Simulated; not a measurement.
Total energies of C$_{4}$H$_{6}$BFO$_{2}$, SMILES `C[B-]1(F)OC=CC=[O+]1`.

Z-matrix (Å, degrees):
```
C
B 1 1.578
H 1 1.093 2 110.5
H 1 1.093 2 112.6 3 -120.6
H 1 1.093 2 110.5 3 118.9
O 2 1.542 1 110.6 3 179.4
F 2 1.375 1 117.1 3 -59.4
O 2 1.542 1 110.6 3 61.8
C 6 1.269 2 121.1 1 -147.4
C 8 1.269 2 121.1 1 147.4
C 9 1.384 6 123.9 2 12.5
H 9 1.091 6 115.3 2 -170.2
H 10 1.091 8 115.3 2 170.2
H 11 1.079 9 121.4 6 179.1
```

Total charge 0; spin multiplicity 1. The structure was optimised at the PBE0-D4/def2-TZVP level. Basis def2-TZVPP.

RPA on PBE orbitals: Hartree–Fock energy of these orbitals -429.01088 Eh, correlation -2.28220 Eh (frozen core).

```json
{"functional": "B97M-V", "energy without D4 (Eh)": "-431.40950", "D4 term (kJ/mol)": "–"}
{"functional": "ωB97M-V", "energy without D4 (Eh)": "-431.32573", "D4 term (kJ/mol)": "–"}
```

**Question.** Give the same for LDA (SPW92), PBE, revPBE, BLYP, r2SCAN, PBE0, B3LYP, r2SCANh, r2SCAN0, HSE06 (plane-wave form), BHLYP, CAM-B3LYP, LC-ωPBE, ωB97X-V, B2PLYP, PBE-QIDH. (An estimate is asked.)

**Answer.** Computed: 
```tsv
functional	energy without D4 (Eh)	D4 term (kJ/mol)
LDA (SPW92)	-428.05679	–
PBE	-430.97018	-32.4
revPBE	-431.32643	-108.2
BLYP	-431.35586	-72.2
r2SCAN	-431.24948	-8.4
PBE0	-430.98813	-27.3
B3LYP	-431.47574	-51.6
r2SCANh	-431.22576	-8.8
r2SCAN0	-431.19212	-9.6
HSE06 (plane-wave form)	-430.96702	-25.2
BHLYP	-431.24917	-36.2
CAM-B3LYP	-431.29717	-27.3
LC-ωPBE	-431.19013	–
ωB97X-V	-431.33239	–
B2PLYP	-431.15573	–
PBE-QIDH	-430.92630	–
```

B3LYP takes the VWN-RPA correlation (the form of Gaussian; ORCA's B3LYP/G). HSE06 is the plane-wave form, built on full-range PBE exchange. The double hybrids freeze the cores in their second-order part.

LC-ωPBE has ω = 0.4 bohr⁻¹.

Wall times of runs on this molecule (14 atoms): LC-wPBE/def2-TZVPP single point, 4.7 s; PBE0-D4/def2-TZVPP single point, 5.5 s; wB97X-V/def2-TZVPP single point, 14 s; wB97M-V/def2-TZVPP single point, 21 s; PBE0-D4/def2-TZVP relaxation, 60 s; PBE0-D4/def2-TZVP vibrational analysis, 6.8 min. They ran on 4 threads of Arm Neoverse V2. The hosts were shared, so the times are rough. The program was a development build.
